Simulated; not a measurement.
Born–Oppenheimer molecular dynamics of Ge₂H₆ (8 atoms, charge 0, multiplicity 1). It starts from a relaxed structure.

All numbers below come from RKS LDA/def2-SVP.

```yaml
ensemble: NVE (velocity Verlet)
time_step: 0.25 fs
steps_asked: 300
starting_velocities_drawn_for: 2000 K
seed: 479331
```

Frames 5 fs apart, positions in Å, forces in eV/Å.

Velocities at 12.5 fs (Å/ps):

```
Ge -2.07 -4.02 -1.33
H -9.46 -15.35 -9.99
H 6.81 -5.23 7.64
H -4.63 -4.96 -17.92
Ge 1.74 4.14 1.00
H 25.44 -3.52 -11.09
H -11.22 -4.52 34.22
H 17.12 24.88 21.35
```

```xyz
8
Properties=species:S:1:pos:R:3:forces:R:3 time_fs=12.5 energy_less_start_eV=1.159 T=507
Ge -0.030 -0.075 -0.022 0.77 2.34 1.11
H 0.318 -0.022 1.534 0.07 -0.63 -0.76
H 1.129 0.423 -0.891 0.34 -0.20 -0.04
H -0.900 1.160 0.019 -0.62 0.60 -0.19
Ge -1.107 -1.882 -0.784 -1.41 -3.33 -0.16
H -1.972 -2.407 0.638 0.73 0.46 -1.95
H -1.674 -2.344 -2.331 0.22 1.01 1.79
H 0.137 -2.823 -0.843 -0.09 -0.24 0.20
8
Properties=species:S:1:pos:R:3:forces:R:3 time_fs=17.5 energy_less_start_eV=0.790 T=981
Ge -0.039 -0.091 -0.028 0.32 3.60 -0.35
H 0.285 -0.166 1.437 0.25 -0.39 0.61
H 1.193 0.370 -0.853 -0.02 -0.25 0.12
H -0.973 1.185 -0.087 0.23 -0.24 0.03
Ge -1.100 -1.867 -0.779 1.26 -1.94 0.32
H -1.795 -2.386 0.408 -0.97 -0.53 0.98
H -1.720 -2.267 -2.023 -0.87 0.01 -1.58
H 0.210 -2.732 -0.724 -0.21 -0.26 -0.14
8
Properties=species:S:1:pos:R:3:forces:R:3 time_fs=22.5 energy_less_start_eV=0.723 T=1068
Ge -0.047 -0.095 -0.034 0.54 3.57 0.45
H 0.300 -0.402 1.437 -0.04 0.06 0.01
H 1.258 0.261 -0.793 -0.11 -0.13 0.03
H -1.004 1.174 -0.184 0.56 -0.33 0.35
Ge -1.089 -1.858 -0.774 -0.11 -2.86 -0.56
H -1.825 -2.484 0.373 -0.63 -0.18 0.70
H -1.942 -2.156 -1.994 0.11 0.20 -0.45
H 0.233 -2.704 -0.640 -0.33 -0.33 -0.53
8
Properties=species:S:1:pos:R:3:forces:R:3 time_fs=27.5 energy_less_start_eV=1.238 T=406
Ge -0.053 -0.087 -0.038 1.60 1.63 1.70
H 0.307 -0.619 1.443 -0.30 0.64 -0.75
H 1.303 0.122 -0.727 0.05 0.06 -0.16
H -0.929 1.115 -0.204 -0.24 0.90 0.34
Ge -1.079 -1.859 -0.770 -3.52 -4.13 -0.50
H -2.006 -2.626 0.516 1.00 1.12 -1.50
H -2.154 -2.021 -2.115 1.57 0.24 1.43
H 0.184 -2.758 -0.676 -0.16 -0.45 -0.56
8
Properties=species:S:1:pos:R:3:forces:R:3 time_fs=32.5 energy_less_start_eV=0.567 T=1269
Ge -0.054 -0.074 -0.037 1.30 1.72 0.39
H 0.255 -0.701 1.317 0.05 0.42 0.68
H 1.350 -0.003 -0.693 -0.19 0.26 -0.10
H -0.878 1.220 -0.143 0.19 0.08 0.29
Ge -1.079 -1.873 -0.768 -1.52 -2.89 -0.22
H -1.985 -2.533 0.357 0.30 0.42 -0.26
H -2.040 -1.833 -1.956 0.12 -0.05 -0.43
H 0.090 -2.906 -0.841 -0.25 0.04 -0.35
8
Properties=species:S:1:pos:R:3:forces:R:3 time_fs=37.5 energy_less_start_eV=0.696 T=1103
Ge -0.050 -0.055 -0.035 1.03 1.56 0.39
H 0.209 -0.680 1.327 0.18 0.39 0.78
H 1.358 -0.065 -0.683 -0.13 0.39 -0.04
H -0.790 1.351 -0.019 0.41 -0.76 0.02
Ge -1.083 -1.895 -0.767 1.42 -1.09 -1.87
H -1.966 -2.386 0.214 -1.81 -1.05 2.19
H -1.923 -1.635 -1.932 -0.89 0.12 -1.54
H -0.059 -3.046 -1.086 -0.21 0.43 0.07
8
Properties=species:S:1:pos:R:3:forces:R:3 time_fs=42.5 energy_less_start_eV=0.781 T=995
Ge -0.043 -0.032 -0.031 1.44 -0.54 1.89
H 0.201 -0.561 1.488 0.05 0.56 -0.80
H 1.343 -0.040 -0.686 0.19 0.28 -0.08
H -0.629 1.345 0.112 -0.45 0.43 -0.23
Ge -1.085 -1.923 -0.771 -3.40 -0.50 -1.29
H -2.216 -2.403 0.410 1.22 0.37 -1.35
H -1.965 -1.440 -2.183 0.77 -0.67 1.56
H -0.251 -3.100 -1.318 0.18 0.07 0.31
8
Properties=species:S:1:pos:R:3:forces:R:3 time_fs=47.5 energy_less_start_eV=0.662 T=1147
Ge -0.032 -0.009 -0.021 1.34 -0.28 1.25
H 0.210 -0.324 1.504 0.21 -0.06 -0.30
H 1.360 0.051 -0.704 -0.05 0.13 0.05
H -0.555 1.407 0.185 -0.56 0.17 -0.55
Ge -1.097 -1.951 -0.780 -2.63 0.38 -0.81
H -2.240 -2.363 0.361 1.07 0.18 -1.15
H -1.864 -1.385 -2.128 0.20 -0.46 1.05
H -0.405 -3.132 -1.480 0.41 -0.07 0.47
8
Properties=species:S:1:pos:R:3:forces:R:3 time_fs=52.5 energy_less_start_eV=0.998 T=716
Ge -0.016 0.012 -0.008 0.70 0.71 0.04
H 0.271 -0.095 1.468 0.35 -0.41 0.77
H 1.367 0.175 -0.711 -0.20 0.00 0.05
H -0.609 1.497 0.131 -0.22 -0.88 -0.69
Ge -1.116 -1.979 -0.791 3.10 0.44 -0.85
H -2.097 -2.309 0.126 -2.50 -1.13 2.48
H -1.755 -1.399 -1.910 -1.66 1.17 -2.37
H -0.463 -3.174 -1.529 0.43 0.10 0.57
8
Properties=species:S:1:pos:R:3:forces:R:3 time_fs=57.5 energy_less_start_eV=0.435 T=1439
Ge 0.003 0.036 0.007 0.47 -0.10 0.97
H 0.398 0.045 1.551 -0.17 -0.30 -0.58
H 1.339 0.300 -0.712 0.10 -0.14 -0.19
H -0.726 1.410 -0.076 -0.34 -0.38 -0.29
Ge -1.130 -2.005 -0.805 -1.74 1.49 -0.18
H -2.304 -2.436 0.243 0.95 0.19 -0.74
H -1.915 -1.252 -2.036 0.43 -0.73 0.79
H -0.421 -3.199 -1.454 0.30 -0.03 0.21
8
Properties=species:S:1:pos:R:3:forces:R:3 time_fs=62.5 energy_less_start_eV=0.632 T=1186
Ge 0.022 0.059 0.024 0.13 -0.62 0.09
H 0.491 0.116 1.533 -0.40 -0.09 -0.44
H 1.325 0.391 -0.750 -0.03 -0.23 -0.13
H -0.918 1.228 -0.352 -0.13 -0.06 0.21
Ge -1.147 -2.026 -0.819 -2.03 1.44 0.33
H -2.380 -2.552 0.275 1.52 0.56 -1.21
H -2.022 -1.231 -2.058 0.94 -1.10 1.14
H -0.312 -3.225 -1.324 -0.01 0.11 0.01
8
Properties=species:S:1:pos:R:3:forces:R:3 time_fs=67.5 energy_less_start_eV=0.730 T=1060
Ge 0.043 0.080 0.041 -1.28 -0.75 -2.48
H 0.503 0.166 1.447 -0.06 0.17 1.12
H 1.303 0.430 -0.818 -0.22 -0.21 0.05
H -1.123 1.020 -0.573 0.75 -0.17 0.85
Ge -1.170 -2.043 -0.833 3.37 0.63 0.95
H -2.155 -2.564 0.077 -1.36 -0.74 1.61
H -1.948 -1.430 -1.873 -0.94 0.73 -1.93
H -0.206 -3.222 -1.192 -0.26 0.35 -0.17
```

Of the whole run (75 fs, mean temperature of the second half 1121 K): The conserved energy stayed within 0.21 meV per atom of its start (net change 0.12 meV per atom), so the integration is sound. Over the second half the temperature averaged 0.56 of the 2000 K drawn at the start: a run that starts near a minimum puts about half its kinetic energy into the potential. A run of 0.075 ps of so small a system gives no equilibrium averages.

The run took 3.4 min on 2 threads of AMD EPYC 7R43 64-Core Processor (Zen 3) (shared host), peak memory 0.15 GiB.
